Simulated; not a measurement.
Consider the substitution at a C–C bond: `CC1(F)C=C1` + `NB(N)O` → `COB(N)N` + `FC1C=C1`.

Computed with an electronic-structure code on PBE0-D4/def2-TZVP structures; ΔE is electronic, products minus reactants. CBS: MP2 limit from def2 TZ/QZ plus the TZ coupled-cluster correction, frozen cores. DFT in def2-TZVPP. HSE06 is defined as in plane-wave codes. Each species was taken in one conformer, which may not be the lowest.

| level | ΔE (kJ/mol) |
| --- | --- |
| HSE06-D4 | 67.5 |
| CAM-B3LYP-D4 | 62.9 |

Q: What does CCSD(T)/CBS give? (Estimate.)

A: the program gave: +70.3 kJ/mol. The listed levels differ from it by -2.8, -7.4 kJ/mol.

Q: What do rigid-rotor, harmonic-oscillator terms from PBE0-D4/def2-TZVP frequencies (298.15 K, 1 bar) make of the CCSD(T)/CBS value? (Best estimate.)

A: Computed: ΔZPE = +2.5 kJ/mol, ΔH = +72.5 kJ/mol, ΔS = -1 J/(mol·K), ΔG = +72.7 kJ/mol.

Largest T1 diagnostic among the species: 0.011.

At CCSD(T), def2-SVP lies −5.4 kJ/mol from the extrapolated value and def2-TZVPP −2.6 kJ/mol. Leaving LDA and LC-ωPBE aside and taking each functional with its dispersion term where it has one, the values, not all of them listed here, spread over 10.3 kJ/mol, from BLYP-D4 to PBE-QIDH.

CCSD(T)/CBS has its own doubt, a few kJ/mol and more with outer-core shells, so smaller differences from it don't rank the levels.

Wall times of runs on species here (7 to 12 atoms): LC-wPBE/def2-TZVPP single point (3 runs), 1.8 to 3.8 s each; PBE0-D4/def2-TZVP vibrational analysis (4 runs), 61 s to 3.4 min each. They ran on 2 to 4 threads of Arm Neoverse V1 or Arm Neoverse V2 (where recorded). Some hosts were shared with other jobs. The program was a development build.
